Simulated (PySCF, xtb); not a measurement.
C4H2ClFSi, SMILES C#C[Si](F)(Cl)C#C.

xtb with GFN2-xTB at its own geometry gives an orbital gap of 5.16 eV and a dipole moment of 2.16 D.

Geometry optimised at ωB97X-D3(BJ)/def2-SVP. The structure was generated by enumeration, and PubChem lists no compound with its InChIKey, so it may never have been made.

What does PBE/def2-TZVP (PySCF) give? (An estimate is asked for; the answer gives what the named calculation found.)

gap 5.19 eV (levels -7.43 and -2.23 eV), dipole 2.37 D.
